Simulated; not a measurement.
Reactions of CH$_{6}$N$_{2}$OSi (`NC(O)=N[SiH3]`).

Calculated with an electronic-structure code (gas phase, PBE0-D4/def2-TZVP geometries, no zero-point term in ΔE). CCSD(T)/CBS is the MP2 limit (def2-TZVPP, def2-QZVPP) plus CCSD(T) − MP2 in def2-TZVPP, frozen cores. This one scheme is used for every species, atoms too. Double bonds are as drawn, so ΔE can hold a change between cis and trans. Functionals use def2-TZVPP. No spin–orbit coupling; open shells (•) take unrestricted orbitals. Spin–orbit coupling would lower the free atoms: a little for C, O, Si. def2 core potentials past Kr. For Sn outer-core shells are correlated without core-valence functions, so the limit isn't a true one: a few kJ/mol of doubt a bond, and 10 to 20 or more in all where bonds break to atoms. Each species was taken in one conformer, which may not be the lowest.

```csv
reaction,PBE-D4 (kJ/mol),CCSD(T)/CBS(def2) (kJ/mol)
`N/C(O)=N\[SiH3]` + `C#CS` → `C#CS[SiH3]` + `N=C(N)O`,2,5
`N/C(O)=N\[SiH3]` + H₂ → `O/C=N/[SiH3]` + NH₃,-12,-25
`N/C(O)=N\[SiH3]` + H–F → `O/C(F)=N/[SiH3]` + NH₃,38,43
`N/C(O)=N\[SiH3]` → `N=C(N)O` + `[SiH2]`,302,301
`N/C(O)=N\[SiH3]` + `[OH][Sn][OH]` → `[OH][Sn][O][SiH3]` + `N=C(N)O`,-30,-41
`N/C(O)=N\[SiH3]` + `O=C1CO1` → `O=C1OC1[SiH3]` + `N=C(N)O`,67,70
`N/C(O)=N\[SiH3]` → C• + 6 H• + 2 N• + O• + Si•,4141,4022
`N/C(O)=N\[SiH3]` + `[OH][SnH2][OH]` → `[OH][SnH2][O][SiH3]` + `N=C(N)O`,-25,-39
`N/C(O)=N\[SiH3]` + `N=CCl` → `N=C([SiH3])Cl` + `N=C(N)O`,53,58
`N/C(O)=N\[SiH3]` + H₂ → `N/C=N/[SiH3]` + H₂O,-19,-32
```

Largest T1 diagnostic: 0.018, for `[OH][Sn][OH]`.

Wall-clock times of runs on species here (2 to 11 atoms): PBE-D4/def2-TZVPP single point (20 runs), 0.1 to 8 s each; PBE0-D4/def2-TZVPP single point (20 runs), 0.05 to 8.6 s each; MP2/def2-QZVPP single point (13 runs), 5.5 to 51 s each; PBE0-D4/def2-TZVP vibrational analysis (19 runs), 0.15 s to 4.1 min each. They ran on 2 to 4 threads of various AMD EPYC, Arm Neoverse and Intel Xeon processors (where recorded). Some hosts were shared, so the times are rough. The program was a development build.
